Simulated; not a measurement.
`Cl[BH][ZnH]` + `C[SiH2]N` → `C[SiH2][NH][ZnH]` + `BCl` at 700 K and 1 bar (cleavage of the Zn–B bond).

Computed with an electronic-structure code on PBE0-D4/def2-TZVP structures; ΔE is electronic, products minus reactants. CBS: MP2 limit from def2 TZ/QZ plus the TZ coupled-cluster correction, frozen cores. This one scheme is used for every species. Scalar relativity is left out up to krypton. One conformer a species, not always the lowest.

```csv
species,CCSD(T)/CBS energy (Eh),H − E (kJ/mol),S (J/(mol·K))
`Cl[BH][ZnH]`,-2264.14522,96.9,365.2
`C[SiH2]N`,-386.08232,275.5,406.6
`C[SiH2][NH][ZnH]`,-2164.46335,280.8,481.3
`BCl`,-485.78909,86.3,276.7
```

H − E and S are ideal-gas, rigid-rotor, harmonic terms from PBE0-D4/def2-TZVP, for one conformer and one mirror image of each species. 1 Eh = 2625.50 kJ/mol, R = 8.31446 J/(mol·K).

Task: By hand: ΔE, ΔH, ΔS and ΔG.

Result: ΔE = (-2164.46335) + (-485.78909) − (-2264.14522) − (-386.08232) = -0.02490 Eh = -65.4 kJ/mol. Δ(H − E) = 280.8 + 86.3 − 96.9 − 275.5 = -5.3, so ΔH = -70.7 kJ/mol. ΔS = 481.3 + 276.7 − 365.2 − 406.6 = -13.8 J/(mol·K). ΔG = -70.7 − 700 × (-13.8)/1000 = -61.0 kJ/mol.

Task: By hand: the equilibrium constant, and the temperature at which ΔG would vanish if ΔH and ΔS stayed fixed.

Result: log₁₀ K = −ΔG/(RT ln 10) = 4.6. ΔG = 0 at ΔH/ΔS = 5123 K, far beyond where these terms or the molecules hold.

The number of gas molecules stays the same, so ΔS is small and ΔH decides. A doubt of 5 kJ/mol in ΔE shifts log₁₀ K by 0.4 here. Other conformers and mirror images would add mixing entropy, several J/(mol·K) or more a flexible species. Modes under 60 cm⁻¹, often nearly free rotors, make the harmonic entropy too high. These are equilibria of isolated gas molecules and say nothing of rates. Largest T1 diagnostic: 0.015 (customary marks: 0.02 for closed shells, 0.045 for open ones).

Wall times of runs on species here (4 to 11 atoms): PBE0-D4/def2-TZVP relaxation (4 runs), 3.1 to 52 s each; PBE0-D4/def2-TZVP vibrational analysis (4 runs), 3.1 s to 2.6 min each. They ran on 2 to 4 threads of Arm Neoverse V1 or Intel Xeon Platinum 8488C (where recorded). Some hosts were shared, and the program was a development build.
